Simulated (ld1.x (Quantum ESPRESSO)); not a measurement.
Si: ultrasoft pseudisation with PBE, non-relativistic reference atom.

ld1.x (Quantum ESPRESSO) 7.5 input, shortened:

```
&input
   title='Si', zed=14., rel=0, dft='PBE', iswitch=3,
   config='[Ne] 3s2 3p2 3d-2'
 /
 &inputp
   pseudotype=3, tm=.true., lloc=-2, rcloc=1.35,
   nlcc=.true., new_core_ps=.true., rcore=1.35
 /
6
3S  1  0   2.00   0.00  1.00  1.30  0.0
3S  1  0   0.00   1.15  1.00  1.30  0.0
3P  2  1   2.00   0.00  2.20  2.30  0.0
3P  2  1   0.00   0.20  2.20  2.30  0.0
3D  3  2  -2.00  -0.10  2.20  2.40  0.0
3D  3  2  -2.00   2.45  2.20  2.40  0.0
 &test
   configts(1)='3s2 3p2'
 /
```

All-electron outer shells of the reference configuration (PBE, non-relativistic, ld1.x):

```
shell  level (eV)  outermost node (bohr)  outermost maximum (bohr)
   2p      -95.59                      –                      0.39
   3s      -10.77                   0.72                      1.80
   3p       -4.09                   0.72                      2.17
```

**Question.** Does this generation succeed?

**Answer.** No. ld1.x (Quantum ESPRESSO) 7.5 stopped with "run_pseudo: Errors in PS-KS equation": the pseudo-atom solver did not find the valence states with the expected number of nodes, which is the usual sign of a ghost state. Before that it printed "Warning: n=1, l=0 expected 0 nodes, found 1".

Run time: the calculation behind this lasted 0.59 s of wall time on one thread (processor not recorded).
